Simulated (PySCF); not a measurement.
# Rn⁺ (radon, charge +1) across methods

[Xe] 4f14 5d10 6s2 6p4 6d1, one real determinant (an excited configuration). Calculation: PySCF 2.14, in aug-cc-pwCVDZ-PP with ECP60MDF; a scalar-relativistic core potential.

| method | E (hartree) | mean ε 6p α (eV) | mean ε 6p β (eV) | mean ε 6d α (eV) | Σ⟨r²⟩ (bohr²) | ⟨S²⟩ |
| --- | --- | --- | --- | --- | --- | --- |
| LC-wPBE | -287.8824 | -22.583 | -20.835 | -8.178 | 63.23 | 3.753 |
| PBE | -287.8581 | -18.292 | -16.818 | -5.422 | 63.58 | 3.751 |
| r2SCAN | -287.9570 | -18.827 | -17.132 | -5.474 | 63.56 | 3.753 |
| LDA | -287.4911 | -18.432 | -17.049 | -5.326 | 63.65 | 3.751 |
| TPSS | -287.7466 | -18.384 | -16.899 | -5.391 | 63.61 | 3.751 |
| UHF | -286.72506 | -23.190 | -20.640 | -7.787 | 64.00 | 3.757 |
| BP86 | -288.0019 | -18.392 | -17.012 | -5.507 | 63.60 | 3.751 |
| PBE0 | -287.8469 | -19.743 | -18.046 | -6.139 | 63.50 | 3.752 |
| HSE06 | -287.8412 | -19.287 | -17.640 | -5.748 | 63.59 | 3.752 |

⟨L²⟩ = 8.01 against 12 for a pure F term, so this real determinant mixes terms. Energies and moments cover only the electrons outside the core potential. Spin-orbit coupling is strong in this species (close to jj coupling), so the high-spin LS determinant is a model state, not a physical level. The outer electron is Rydberg-like, and this basis confines it to a smaller radius and binds it less than a complete one would.
